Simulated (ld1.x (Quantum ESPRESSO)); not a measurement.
## How hard is this U TM potential?

```json
{
  "Element": "U (Z = 92)",
  "Generator": "ld1.x (Quantum ESPRESSO) 7.5",
  "Type": "norm-conserving Troullier–Martins (Kleinman–Bylander form)",
  "Functional": "Wu–Cohen",
  "Relativity": "fully relativistic",
  "Frozen core": "[Rn]",
  "Valence charge": "6",
  "Reference configuration": "5f3 6d1 7s2 7p0",
  "Partial waves": "7s (bound): rc 3.60 bohr; 7p (bound, empty): rc 4.20 bohr; 5f (bound): rc 1.25 bohr; 6d (bound): rc 3.15 bohr",
  "Local potential": "the d channel",
  "Core correction": "Bessel-smoothed model core inside 0.65 bohr"
}
```

Open shells are filled in proportion to 2j + 1 (rel_dist='average').

The pseudo-atom Hamiltonian at the reference potential is diagonalised in spherical Bessel functions j_l(qr) that vanish at 20 bohr, with q² up to the cutoff. All-electron valence levels (Ry): 7s -0.3145, 7p1/2 -0.1154, 7p3/2 -0.0713, 5f5/2 -0.2710, 5f7/2 -0.2101, 6d3/2 -0.1955, 6d5/2 -0.1593.

Task: How do the lowest levels (Ry) of each channel move with the cutoff, and are there ghosts?

Result:

```csv
cutoff (Ry),s #1,s #2,p1/2 #1,p3/2 #1,p3/2 #2,f5/2 #1,f5/2 #2,f7/2 #1,d3/2 #1,d5/2 #1,d5/2 #2,Σ f·Δε (mRy)
8,-0.7245,-0.3141,-0.1154,-0.0712,0.0171,0.0949,0.2028,0.0949,-0.1692,-0.1692,0.0508,998.0
18,-0.7420,-0.3145,-0.1154,-0.0712,0.0050,0.0949,0.2024,0.0949,-0.1728,-0.1728,0.0505,993.4
40,-0.7422,-0.3145,-0.1154,-0.0712,0.0049,0.0947,0.1986,0.0946,-0.1728,-0.1728,0.0505,992.6
60,-0.7422,-0.3145,-0.1154,-0.0712,0.0049,0.0159,0.0969,0.0342,-0.1728,-0.1728,0.0505,787.6
110,-0.7422,-0.3145,-0.1154,-0.0712,0.0049,-0.2653,0.0955,-0.2058,-0.1728,-0.1728,0.0505,14.6
180,-0.7422,-0.3145,-0.1154,-0.0712,0.0049,-0.2707,0.0955,-0.2101,-0.1728,-0.1728,0.0505,0.1
400,-0.7422,-0.3145,-0.1154,-0.0712,0.0049,-0.2708,0.0955,-0.2101,-0.1728,-0.1728,0.0505,0.0
```

Result: ghost state, extra bound levels that the all-electron valence spectrum of the same l lacks: s at -10.1 eV (a true bound ghost makes a file unfit for plane-wave use); 10 mRy is reached at 120 Ry and 1 mRy at 140 Ry.

Note: ghost state, extra bound levels that the all-electron valence spectrum of the same l lacks: s at -10.1 eV. A true bound ghost makes a file unfit for plane-wave use. The potential misses its own reference levels by up to 0.3 eV. 3 of 7 tests not solved or not reliable.

Time and hardware: the run behind this took 3.6 s (wall time) on one thread (processor not recorded).
